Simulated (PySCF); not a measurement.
Ag(CO)Me, C2H3AgO (singlet state).
Structure used (PBE0-D3(BJ)/def2-SVP), in Å, numbered top down from 1:
```xyz
7
C2H3AgO angstrom
Ag    -0.0118    0.0033    0.5992
C     -0.0894    0.0622    2.6420
O     -0.1286    0.0866    3.7681
C      0.0693   -0.0554   -1.4740
H     -0.9432   -0.0302   -1.9079
H      0.5655   -0.9745   -1.8249
H      0.6301    0.8060   -1.8710
```

Method used: PBE0-D3(BJ)/def2-SVP geometry optimisation, gas phase, def2 core potentials past Kr (PySCF).

Take the most abundant isotopes and a rigid rotor. 

**Question.** What are A, B and C (MHz)?

**Answer.** Ia = 3.20, Ib = 270.60, Ic = 270.60 u·Å²; 505379 MHz·u·Å²/I gives A = 157874, B = 1868, C = 1868 MHz.

**Question.** What kind of rotor is it?

**Answer.** A prolate symmetric top, as the point group C3v requires two equal moments; Ray's κ = -1.000.

**Question.** Where do the R-branch lines fall?

**Answer.** The dipole of 3.42 D lies along the symmetry axis, so ΔK = 0 and J+1 ← J falls at 2B(J+1) for every K: 3.74 GHz, 7.47 GHz, 11.21 GHz, 14.94 GHz, 18.68 GHz for J = 0 to 4.

**Question.** Estimate the classical rotational partition function at 100 K and 200 K.

**Answer.** Point group C3v, symmetry number σ = 3; q = (√π/σ)·√((kT/h)³/(ABC)), k/h = 20836.6 MHz/K: 2390 at 100 K, 6770 at 200 K.

PBE0-D3(BJ)/def2-SVP frequencies: not computed here. No vibrational averaging or centrifugal distortion is included, and the geometry carries the error of its method.

Time and hardware: the PBE0-D3(BJ)/def2-SVP geometry optimisation behind this (7 atoms in its input) took 55 s of wall time on one thread of Intel Xeon Platinum 8259CL, with a peak memory of 0.35 GiB. The host was shared with other jobs, which can slow a run.
